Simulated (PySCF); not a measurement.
All values below come from B3LYP-D3(BJ)/def2-TZVP // PBE0-D4/def2-SVP run with PySCF. All species are isolated molecules in the gas phase. One relaxed conformer stands for a flexible species; it need not be the lowest. B3LYP has the VWN-RPA correlation part, as in Gaussian. Delta-SCF ions had no search for a lower state. Excitations are Tamm–Dancoff values on a coarser integration grid. The basis has no diffuse functions, so Rydberg states are missing or too high.

Reference species (SMILES): `[SiH3]C([SiH3])([SiH3])[SiH3]` (neutral, multiplicity 1).

S1 excitation (TDA): 7.25 eV
vertical ionisation energy (Delta-SCF): 10.37 eV
HOMO: -8.62 eV

Changed species: `[SiH3]C([SiH3])([SiH3])OC` (C–O–C–Si torsion 64°) (3 of 4 OCH3 replaced by SiH3; the reference has 4 of 4 OCH3 replaced by SiH3).

### Question
Predict the effect on the S1 excitation (TDA), vertical ionisation energy (Delta-SCF) and HOMO.

### Answer
the S1 excitation (TDA) falls by 1.45 eV, to 5.80 eV; the vertical ionisation energy (Delta-SCF) decreases by 1.43 eV, to 8.94 eV; the HOMO goes up by 1.63 eV, to -6.99 eV.
